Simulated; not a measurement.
Reactions of CH$_{6}$ClFSi$_{2}$, SMILES `C[SiH2][SiH](F)Cl`.

Calculated with an electronic-structure code (gas phase, PBE0-D4/def2-TZVP geometries, no zero-point term in ΔE). CBS: MP2 limit from def2 TZ/QZ plus the TZ coupled-cluster correction, frozen cores. This one scheme is used for every species. DFT in def2-TZVPP. B3LYP here is the variant with VWN-RPA as its local correlation; programs differ in this. For Br outer-core shells are correlated without core-valence functions, which leaves a few kJ/mol of doubt a bond. Scalar relativity is left out up to krypton. One conformer a species, not always the lowest.

```csv
reaction,B3LYP-D4 (kJ/mol),r2SCAN-D4 (kJ/mol),PBE0-D4 (kJ/mol)
`C[SiH2][SiH](F)Cl` + `[F][AlH2]` → `C[SiH2][AlH][F]` + `F[SiH2]Cl`,1,-2,-2
`C[SiH2][SiH](F)Cl` + `N=C=C=O` → `CN=C=C=O` + `F[SiH]([SiH3])Cl`,49,51,51
`C[SiH2][SiH](F)Cl` + HBr → `CBr` + `F[SiH]([SiH3])Cl`,56,60,59
`C[SiH2][SiH](F)Cl` + `[CH3][AlH][OH]` → `[CH3][AlH][O][SiH2]C` + `F[SiH2]Cl`,-116,-112,-101
`C[SiH2][SiH](F)Cl` + `BN[SiH3]` → `BN([SiH3])[SiH2]C` + `F[SiH2]Cl`,-47,-44,-37
`C[SiH2][SiH](F)Cl` + `S[SiH2]Cl` → `C[SiH2]S[SiH2]Cl` + `F[SiH2]Cl`,-63,-66,-62
`C[SiH2][SiH](F)Cl` + `CBr` → `C[SiH2]CBr` + `F[SiH2]Cl`,4,4,9
`C[SiH2][SiH](F)Cl` + `NC(O)O` → `N[SiH](F)Cl` + `C[SiH2]C(O)O`,-77,-74,-65
`C[SiH2][SiH](F)Cl` + HCl → `F[SiH](Cl)Cl` + `C[SiH3]`,-102,-106,-97
`C[SiH2][SiH](F)Cl` + `BC[SiH2]S` → `C[SiH2][SiH2]S` + `BC[SiH](F)Cl`,-13,-16,-15
```

(1) Give the CCSD(T)/CBS values in the same order. (An estimate is asked.)

Largest T1 diagnostic: 0.019, for `N=C=C=O`.

Answers

(1) The calculation gave: -4, 56, 58, -119, -54, -72, -4, -80, -106, -15 kJ/mol.

Wall times of runs on species here (2 to 15 atoms): PBE0-D4/def2-TZVPP single point (25 runs), 0.2 to 4.7 s each on 2 to 4 threads, plus one NVIDIA H100 GPU for one of the runs; PBE0-D4/def2-TZVP vibrational analysis (21 runs), 1.5 s to 3.4 min each on 2 to 4 threads, plus one NVIDIA H100 GPU for one of the runs. They ran on various AMD EPYC, Arm Neoverse and Intel Xeon processors (where recorded). Some hosts and some GPUs were shared, and the program was a development build.
